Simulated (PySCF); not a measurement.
Al(F)(OH)2(OH2) (AlFH4O3), SMILES O.[OH][Al]([OH])[F] (of its parts, which are bonded in the computed structure), neutral, multiplicity 1.

Geometry optimised at B3LYP-D3(BJ)/def2-SVP. The structure was generated by enumeration; whether it is a known compound was not checked. One conformer was computed; it need not be the lowest.

These are PySCF with B3LYP-D3(BJ)/def2-SVP values and carry that method's errors.

Frequencies are harmonic and unscaled.

Computed vibrational spectrum:
```tsv
mode	ν (cm⁻¹)	IR (km/mol)	Raman (Å⁴/amu)	depolarisation	moving atoms (share of kinetic energy)
1	124	3.4	0.2	0.72	O 46 %, F 27 %, H 21 %
2	158	9.4	0.4	0.72	O 77 %, H 11 %, F 9 %
3	201	85.2	1.8	0.74	H 53 %, O 30 %, Al 10 %
4	236	25.0	1.4	0.75	H 42 %, F 26 %, O 20 %, Al 12 %
5	254	50.1	0.9	0.73	H 52 %, O 30 %, F 10 %, Al 8 %
6	287	88.5	0.7	0.75	H 72 %, O 20 %
7	294	119.7	0.4	0.71	O 51 %, Al 17 %, F 17 %, H 15 %
8	353	95.1	1.7	0.74	H 90 %, O 8 %
9	453	86.2	0.7	0.07	O 49 %, Al 44 %
10	582	138.7	1.6	0.28	H 71 %, O 27 %
11	613	176.4	1.5	0.75	H 73 %, O 23 %
12	637	168.4	2.3	0.21	H 68 %, O 24 %, F 8 %
13	690	105.2	4.5	0.07	O 37 %, F 29 %, H 27 %
14	734	122.6	4.0	0.66	H 68 %, O 30 %
15	905	169.8	1.0	0.22	Al 51 %, F 25 %, O 15 %, H 9 %
16	927	165.8	1.1	0.74	Al 49 %, O 39 %, H 11 %
17	1589	93.7	4.3	0.74	H 93 %
18	3650	122.6	48.8	0.07	H 95 %
19	3807	168.1	34.2	0.39	H 93 %
20	3932	67.8	101.3	0.28	H 94 %
21	3943	70.2	101.3	0.25	H 94 %
```
